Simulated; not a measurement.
Input (HSE06/def2-TZVPD):

Input:
```yaml
crystal:
  periodic: [false, false, false]
  atoms:
    - {symbol: Cu, position_ang: [-0.00000000, -0.00000000, -0.77981385]}
    - {symbol: Cl, position_ang: [0.00000000, 0.00000000, 1.33027069]}
basis:
  gaussian:
    orbitals: def2-TZVPD
hamiltonian:
  xc: {name: HSE06}
total_charge: 1
magnetization: {spin_polarized: true, initial_magnetization: 1}
output: {forces: true}
```

Output:

```
WARN dft: RAYON_NUM_THREADS=1 ignored (pool sized by the plan → 1); use --threads N
Functional definition: HSE06
integrals: 0.04 GiB planned
744 factors; integrals over basis functions are off by at most 1.3e-3 eV
integrals: 0.09 GiB planned
47 factors; integrals over basis functions are off by at most 6.5e-5 eV
mean field: 0.50 GiB planned
mean field evaluation 1: about -57122.1187 eV, gradient 1.2e2 eV
mean field evaluation 2: about -56198.7503 eV, gradient 4.0e2 eV
mean field evaluation 4: about -57128.5608 eV, gradient 5.9e1 eV
mean field evaluation 8: about -57143.7820 eV, gradient 3.8e0 eV
mean field evaluation 16: about -57143.8742 eV, gradient 7.0e-3 eV
mean field evaluation 32: about -57143.3729 eV, gradient 1.0e1 eV
mean field -57143.87423394 eV, -2099.9986445881 hartree, gradient 1.3e-5 eV, S^2 0.756148; 3 other end points of the search recorded, 0 dependent functions left out
the calculation of the forces begins
reference -57143.87428496 eV, -2099.9986464632 hartree; 23, 22 occupied and 71, 72 virtual orbitals, 744 factors
Total energy: -57143.87428496 eV, -2099.9986464632 hartree
Atom 0 at    -0.000000    -0.000000    -0.779814 Å, force    -0.000000     0.000000     0.189626 eV/Å
Atom 1 at     0.000000     0.000000     1.330271 Å, force     0.000000     0.000000    -0.189626 eV/Å
Dipole moment:     0.000000     0.000000    -0.608608 e Å
```
